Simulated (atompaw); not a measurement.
**Zn (Z = 30): PAW (atompaw) pseudisation with LDA (PW92), scalar-relativistic reference atom.**

```
Element                 : zinc (Zn)
Generator               : atompaw 4.2.0.5
Type                    : PAW
Functional              : LDA (PW92)
Relativity              : scalar-relativistic
Frozen core             : [Ne]
Valence charge          : 20
Reference configuration : 3s2 3p6 3d10 4s2 4p0
Partial waves           : 3s (bound): rc 0.75 bohr; 4s (bound): rc 1.45 bohr; 3p (bound): rc 1.00 bohr; 4p (bound, empty): rc 1.45 bohr; 3d (bound): rc 1.35 bohr; 3d channel at 0.3 Ry: rc 1.45 bohr
Local potential         : troulliermartins scheme with l = 3 at 1 Ry, radius 1.05 bohr
Core correction         : smooth core density matched at 1.15 bohr
Augmentation charge     : sinc compensation charge, radius 1.15 bohr; PAW radius 1.45 bohr; waves and projectors: custom polynom2 7 10 vanderbiltortho
```

All-electron outer shells of the reference configuration (LDA (PW92), scalar-relativistic, ld1.x):

```
shell  level (eV)  outermost node (bohr)  outermost maximum (bohr)
   2s    -1156.17                   0.07                      0.19
   2p    -1003.45                      –                      0.15
   3s     -128.63                   0.28                      0.59
   3p      -83.26                   0.25                      0.59
   3d      -10.42                      –                      0.56
   4s       -6.22                   0.85                      2.09
   4p       -1.23                   0.92                      3.04
```

What the tests gave:

```json
{
 "Lowest eigenvalue of the overlap operator": "0.49 (s channel)",
 "Overlap eigenvalues printed by atompaw (projector basis)": "0.439, 0.555, 1.44, 226, 1.37e+07, 4.47e+11",
 "Share of each valence orbital outside the PAW sphere": "3s 1 %, 4s 90 %, 3p 2 %, 4p 98 %, 3d 14 %"
}
```

A Bessel basis up to 400 Ry misses an occupied level by 0.05 Ry, so cutoffs and ghosts were not judged.

Generation and tests took about 8.7 s on one core of a shared server CPU.
